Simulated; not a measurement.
Values are calculated unless marked as measured or tabulated.
Species: neutral beryllium. Configuration: [He] 2s2. Level of theory: non-relativistic Kohn-Sham, BLYP, spin-polarised, spherical densities, point nucleus (a radial shooting solver on a logarithmic mesh with Libxc functionals).

Normalised radial functions P(r) = r R(r), r in bohr:

r            1s       2s
0.01897  0.2587   0.0531
0.02612  0.3461   0.0710
0.03569  0.4551   0.0933
0.04875  0.5900   0.1207
0.06714  0.7549   0.1540
0.09172  0.9355   0.1898
0.1253   1.1197   0.2245
0.1712   1.2796   0.2506
0.2358   1.3762   0.2556
0.3221   1.3603   0.2232
0.44     1.2073   0.1382
0.6059   0.9214  -0.0119
0.8278   0.5853  -0.2090
1.131    0.2893  -0.4185
1.545    0.1029  -0.5826
2.128    0.0225  -0.6324
2.907    0.0028  -0.5377
3.971    0.0002  -0.3527
5.469    0.0000  -0.1656
7.471    0.0000  -0.0529

1s: eigenvalue -106.57 eV, 0 radial nodes, <r> = 0.421 bohr, 90 % of the charge inside 0.760 bohr. 2s: eigenvalue -5.467 eV, 1 radial node at r = 0.593 bohr, <r> = 2.61 bohr, 90 % of the charge inside 4.17 bohr.

Time and hardware: the run behind this took 0.08 s on one thread (processor not recorded).
